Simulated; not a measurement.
## Nudged elastic band run: CH5GaO

Input:

```yaml
crystal:
  periodic: [false, false, false]
  atoms:
    - { symbol: Ga, position_ang: [0.618522, -0.001249, -0.107505] }
    - { symbol: C, position_ang: [1.008962, -0.069718, 1.835503] }
    - { symbol: H, position_ang: [0.120158, -0.293671, 2.42831] }
    - { symbol: H, position_ang: [1.761013, -0.834406, 2.04743] }
    - { symbol: H, position_ang: [1.416834, 0.884349, 2.179491] }
    - { symbol: H, position_ang: [1.643209, 0.317885, -1.249121] }
    - { symbol: O, position_ang: [-1.031353, -0.323384, -0.696376] }
    - { symbol: H, position_ang: [-1.730245, -0.526505, -0.096533] }
basis:
  gaussian: { orbitals: def2-SVP }
hamiltonian:
  xc: hf
neb:
  order_check: false
  images: 5
  f_tol: 0.05
  max_iterations: 60
  final_atoms:
    - { symbol: Ga, position_ang: [-2.1576083, 0.71630884, -1.80938936] }
    - { symbol: C, position_ang: [1.76695509, -0.05635115, 1.74439694] }
    - { symbol: H, position_ang: [0.88510765, -0.0459913, 1.10503028] }
    - { symbol: H, position_ang: [1.72089502, -0.90790619, 2.42414551] }
    - { symbol: H, position_ang: [1.80459962, 0.86518788, 2.325694] }
    - { symbol: H, position_ang: [2.66619249, -0.13205068, 1.13225541] }
    - { symbol: O, position_ang: [-1.38511775, -0.2203772, -0.4922152] }
    - { symbol: H, position_ang: [-1.49392382, -1.06551919, -0.08871858] }
  initial_path:
    images:
      - { positions_ang: [[0.618522, -0.001249, -0.107505], [1.008962, -0.069718, 1.835503], [0.120158, -0.293671, 2.42831], [1.761013, -0.834406, 2.04743], [1.416834, 0.884349, 2.179491], [1.643209, 0.317885, -1.249121], [-1.031353, -0.323384, -0.696376], [-1.730245, -0.526505, -0.096533]] }
      - { positions_ang: [[0.41228185, -0.00068259, -0.07161023], [1.14437695, -0.04733231, 1.77639957], [0.21824907, -0.29775542, 2.29565346], [1.90054944, -0.79512308, 2.04152172], [1.49541844, 0.92872108, 2.12833697], [1.68258567, 0.2093091, -0.77521975], [-1.20460215, -0.21359982, -0.76205507], [-1.84175927, -0.63023597, -0.29182766]] }
      - { positions_ang: [[0.2060417, -0.00011617, -0.03571547], [1.2797919, -0.02494662, 1.71729614], [0.31634015, -0.30183983, 2.16299693], [2.04008588, -0.75584016, 2.03561343], [1.57400288, 0.97309316, 2.07718294], [1.72196234, 0.1007332, -0.30131851], [-1.37785129, -0.10381563, -0.82773415], [-1.95327354, -0.73396694, -0.48712232]] }
      - { positions_ang: [[-0.00019846, 0.00045024, 0.0001793], [1.41520685, -0.00256093, 1.65819271], [0.41443122, -0.30592425, 2.03034039], [2.17962231, -0.71655723, 2.02970515], [1.65258731, 1.01746523, 2.02602891], [1.76133901, -0.0078427, 0.17258274], [-1.55110044, 0.00596855, -0.89341322], [-2.0647878, -0.83769792, -0.68241698]] }
      - { positions_ang: [[-0.71933507, 0.23906978, -0.60301025], [1.53245626, -0.02049101, 1.68692745], [0.57132336, -0.21927993, 1.72190369], [2.02671322, -0.78034022, 2.16118527], [1.70325808, 0.96670611, 2.12591727], [2.06295684, -0.04924536, 0.49247363], [-1.49577288, -0.06948003, -0.75968055], [-1.87449981, -0.91363834, -0.48451751]] }
      - { positions_ang: [[-1.43847168, 0.47768931, -1.20619981], [1.64970567, -0.03842108, 1.7156622], [0.72821551, -0.13263562, 1.41346699], [1.87380412, -0.8441232, 2.29266539], [1.75392885, 0.915947, 2.22580564], [2.36457466, -0.09064802, 0.81236452], [-1.44044531, -0.14492862, -0.62594788], [-1.68421181, -0.98957876, -0.28661804]] }
      - { positions_ang: [[-2.1576083, 0.71630884, -1.80938936], [1.76695509, -0.05635115, 1.74439694], [0.88510765, -0.0459913, 1.10503028], [1.72089502, -0.90790619, 2.42414551], [1.80459962, 0.86518788, 2.325694], [2.66619249, -0.13205068, 1.13225541], [-1.38511775, -0.2203772, -0.4922152], [-1.49392382, -1.06551919, -0.08871858]] }
```

Launched with:

```bash
$ dft run input.yaml --threads 1 --pin off --max-ram 2048MiB --backend cpu --events-out ev --progress --plain --runs-dir out
```

Output, in part (warnings, iteration lines, the closing report on the highest movable image, with atoms numbered from 0):

```
NEB end point (image 0): max|allowed force component| = 1.230e-2 eV/Å (the criterion of neb.relax_end_points is 1.000e-2)
NEB end point (image 6): max|allowed force component| = 2.872e-2 eV/Å (the criterion of neb.relax_end_points is 1.000e-2)
NEB iter   1: max|band force component| = 3.782e2 eV/Å  barrier→ = 93.3202 eV  barrier← = 93.6130 eV  Δτ_max = 0.2000 Å  (267 SCF iters)
NEB iter   2: max|band force component| = 1.641e2 eV/Å  barrier→ = 43.2344 eV  barrier← = 43.5271 eV  Δτ_max = 0.2000 Å  (174 SCF iters)
NEB iter   3: max|band force component| = 8.550e1 eV/Å  barrier→ = 19.2339 eV  barrier← = 19.5266 eV  Δτ_max = 0.1968 Å  (170 SCF iters)
NEB iter   4: max|band force component| = 4.483e1 eV/Å  barrier→ = 8.4901 eV  barrier← = 8.7828 eV  Δτ_max = 0.1980 Å  (162 SCF iters)
NEB iter   5: max|band force component| = 1.943e1 eV/Å  barrier→ = 4.8532 eV  barrier← = 5.1459 eV  Δτ_max = 0.1996 Å  (165 SCF iters)
NEB iter   6: max|band force component| = 8.758e0 eV/Å  barrier→ = 5.5511 eV  barrier← = 5.8438 eV  Δτ_max = 0.1993 Å  (158 SCF iters)
NEB iter   7: max|band force component| = 5.698e0 eV/Å  barrier→ = 6.1696 eV  barrier← = 6.4623 eV  Δτ_max = 0.2000 Å  (169 SCF iters)
NEB iter   8: max|band force component| = 4.687e0 eV/Å  barrier→ = 5.8950 eV  barrier← = 6.1878 eV  Δτ_max = 0.2000 Å  (169 SCF iters)
NEB iter   9: max|band force component| = 4.145e0 eV/Å  barrier→ = 4.7977 eV  barrier← = 5.0905 eV  Δτ_max = 0.2000 Å  (168 SCF iters)
NEB iter  10: max|band force component| = 4.151e0 eV/Å  barrier→ = 3.8862 eV  barrier← = 4.1789 eV  Δτ_max = 0.1011 Å  (156 SCF iters)
NEB iter  11: max|band force component| = 4.101e0 eV/Å  barrier→ = 2.9651 eV  barrier← = 3.2578 eV  Δτ_max = 0.0502 Å  (160 SCF iters)
NEB iter  12: max|band force component| = 3.819e0 eV/Å  barrier→ = 2.4068 eV  barrier← = 2.6995 eV  Δτ_max = 0.0997 Å  (152 SCF iters)
NEB iter  13: max|band force component| = 2.857e0 eV/Å  barrier→ = 1.7739 eV  barrier← = 2.0666 eV  Δτ_max = 0.2000 Å  (160 SCF iters)
NEB iter  14: max|band force component| = 3.069e0 eV/Å  barrier→ = 1.6247 eV  barrier← = 1.9174 eV  Δτ_max = 0.0978 Å  (160 SCF iters)
NEB iter  15: max|band force component| = 8.635e-1 eV/Å  barrier→ = 1.6491 eV  barrier← = 1.9418 eV  Δτ_max = 0.2000 Å  (170 SCF iters)
NEB iter  16: max|band force component| = 8.768e-1 eV/Å  barrier→ = 1.7426 eV  barrier← = 2.0353 eV  Δτ_max = 0.2000 Å  (158 SCF iters)
NEB iter  17: max|band force component| = 9.042e-1 eV/Å  barrier→ = 1.6960 eV  barrier← = 1.9887 eV  Δτ_max = 0.2000 Å  (168 SCF iters)
NEB iter  18: max|band force component| = 7.246e-1 eV/Å  barrier→ = 1.4014 eV  barrier← = 1.6941 eV  Δτ_max = 0.1983 Å  (151 SCF iters)
NEB iter  19: max|band force component| = 6.648e-1 eV/Å  barrier→ = 0.8860 eV  barrier← = 1.1787 eV  Δτ_max = 0.2000 Å  (150 SCF iters)
NEB iter  20: max|band force component| = 3.311e0 eV/Å  barrier→ = 1.0348 eV  barrier← = 1.3275 eV  CI = image 2  Δτ_max = 0.2000 Å  (164 SCF iters)
NEB iter  21: max|band force component| = 3.461e0 eV/Å  barrier→ = 2.0505 eV  barrier← = 2.3433 eV  CI = image 2  Δτ_max = 0.1973 Å  (149 SCF iters)
NEB iter  22: max|band force component| = 3.842e0 eV/Å  barrier→ = 2.2090 eV  barrier← = 2.5017 eV  CI = image 2  Δτ_max = 0.1970 Å  (155 SCF iters)
NEB iter  23: max|band force component| = 4.811e0 eV/Å  barrier→ = 2.8541 eV  barrier← = 3.1468 eV  CI = image 2  Δτ_max = 0.2000 Å  (152 SCF iters)
NEB iter  24: max|band force component| = 5.149e0 eV/Å  barrier→ = 3.1785 eV  barrier← = 3.4712 eV  CI = image 2  Δτ_max = 0.1931 Å  (155 SCF iters)
NEB iter  25: max|band force component| = 4.751e0 eV/Å  barrier→ = 3.2237 eV  barrier← = 3.5164 eV  CI = image 2  Δτ_max = 0.1956 Å  (164 SCF iters)
NEB iter  26: max|band force component| = 4.639e0 eV/Å  barrier→ = 3.2623 eV  barrier← = 3.5550 eV  CI = image 2  Δτ_max = 0.1961 Å  (161 SCF iters)
NEB iter  27: max|band force component| = 4.600e0 eV/Å  barrier→ = 3.3858 eV  barrier← = 3.6785 eV  CI = image 2  Δτ_max = 0.1952 Å  (163 SCF iters)
NEB iter  28: max|band force component| = 4.574e0 eV/Å  barrier→ = 3.5339 eV  barrier← = 3.8266 eV  CI = image 2  Δτ_max = 0.1934 Å  (155 SCF iters)
NEB iter  29: max|band force component| = 3.913e0 eV/Å  barrier→ = 4.3731 eV  barrier← = 4.6658 eV  CI = image 2  Δτ_max = 0.1975 Å  (158 SCF iters)
NEB iter  30: max|band force component| = 3.690e0 eV/Å  barrier→ = 4.4905 eV  barrier← = 4.7832 eV  CI = image 2  Δτ_max = 0.2000 Å  (162 SCF iters)
NEB iter  31: max|band force component| = 2.089e0 eV/Å  barrier→ = 4.2453 eV  barrier← = 4.5380 eV  CI = image 2  Δτ_max = 0.1961 Å  (156 SCF iters)
NEB iter  32: max|band force component| = 1.172e0 eV/Å  barrier→ = 4.1138 eV  barrier← = 4.4065 eV  CI = image 2  Δτ_max = 0.1375 Å  (161 SCF iters)
NEB iter  33: max|band force component| = 4.532e-1 eV/Å  barrier→ = 4.0540 eV  barrier← = 4.3467 eV  CI = image 2  Δτ_max = 0.0909 Å  (155 SCF iters)
NEB iter  34: max|band force component| = 3.240e-1 eV/Å  barrier→ = 4.0367 eV  barrier← = 4.3294 eV  CI = image 2  Δτ_max = 0.0472 Å  (156 SCF iters)
NEB iter  35: max|band force component| = 1.388e-1 eV/Å  barrier→ = 4.0327 eV  barrier← = 4.3254 eV  CI = image 2  Δτ_max = 0.0482 Å  (172 SCF iters)
NEB iter  36: max|band force component| = 1.082e-1 eV/Å  barrier→ = 4.0301 eV  barrier← = 4.3229 eV  CI = image 2  Δτ_max = 0.0375 Å  (161 SCF iters)
NEB iter  37: max|band force component| = 2.111e-1 eV/Å  barrier→ = 4.0306 eV  barrier← = 4.3233 eV  CI = image 2  Δτ_max = 0.0187 Å  (160 SCF iters)
NEB iter  38: max|band force component| = 4.609e-2 eV/Å  barrier→ = 4.0295 eV  barrier← = 4.3222 eV  CI = image 2  Δτ_max = 0.0000 Å  (339 SCF iters)
Total energy: -55468.45580577 eV, -2038.4281529925 hartree
Atom 0 at     0.374675    -0.543935    -0.378593 Å, force     0.032646    -0.001477     0.003515 eV/Å
Atom 1 at     1.183776     0.077366     1.649504 Å, force     0.003073     0.000756    -0.004379 eV/Å
Atom 2 at     0.528374    -0.501136     2.309471 Å, force     0.004134    -0.004739    -0.013159 eV/Å
Atom 3 at     2.217802    -0.032844     1.977969 Å, force     0.004219     0.003166     0.004474 eV/Å
Atom 4 at     0.907091     1.136961     1.664544 Å, force     0.003691    -0.006886    -0.008898 eV/Å
Atom 5 at     1.813182    -0.640184     0.164518 Å, force    -0.044095     0.009449     0.014790 eV/Å
Atom 6 at    -1.317021    -0.090051    -0.161340 Å, force    -0.002191    -0.005103     0.000451 eV/Å
Atom 7 at    -1.900778    -0.252877    -0.884873 Å, force    -0.001476     0.004834     0.003206 eV/Å
Dipole moment:    -0.012432    -0.087836    -0.223181 e Å
```

The forces met the threshold. A structure lower than the first end lies on the path between it and the top, so the climb from that side starts below the end, which may itself be a saddle point or a shallow side well. Neighbouring images differ by up to 4.1 eV, so the band resolves the path poorly. A vibrational analysis at the climbing image gives one clearly imaginary mode, 1785i cm⁻¹: a first-order saddle point. The orbitals stay closed-shell, which can raise the energy where a bond breaks towards radicals; this wasn't checked here.

Final band (atoms are numbered from 1 in the order of the input):

```json
{"image": "0", "path coordinate (Å)": "0.00", "energy (eV)": "0.00", "Ga1–C2 (Å)": "1.98", "Ga1–H6 (Å)": "1.57", "C2–H6 (Å)": "3.17"}
{"image": "1", "path coordinate (Å)": "1.66", "energy (eV)": "-0.02", "Ga1–C2 (Å)": "1.97", "Ga1–H6 (Å)": "1.57", "C2–H6 (Å)": "3.19"}
{"image": "2", "path coordinate (Å)": "3.32", "energy (eV)": "4.03", "Ga1–C2 (Å)": "2.27", "Ga1–H6 (Å)": "1.54", "C2–H6 (Å)": "1.77"}
{"image": "3", "path coordinate (Å)": "4.59", "energy (eV)": "-0.07", "Ga1–C2 (Å)": "3.28", "Ga1–H6 (Å)": "2.53", "C2–H6 (Å)": "1.09"}
{"image": "4", "path coordinate (Å)": "5.86", "energy (eV)": "-0.25", "Ga1–C2 (Å)": "4.18", "Ga1–H6 (Å)": "3.72", "C2–H6 (Å)": "1.09"}
{"image": "5", "path coordinate (Å)": "7.13", "energy (eV)": "-0.28", "Ga1–C2 (Å)": "4.83", "Ga1–H6 (Å)": "4.82", "C2–H6 (Å)": "1.09"}
{"image": "6", "path coordinate (Å)": "8.40", "energy (eV)": "-0.29", "Ga1–C2 (Å)": "5.35", "Ga1–H6 (Å)": "5.71", "C2–H6 (Å)": "1.09"}
```

The run took 4.7 min on 1 thread of Arm Neoverse V1, on a shared host, peak memory 0.16 GiB.
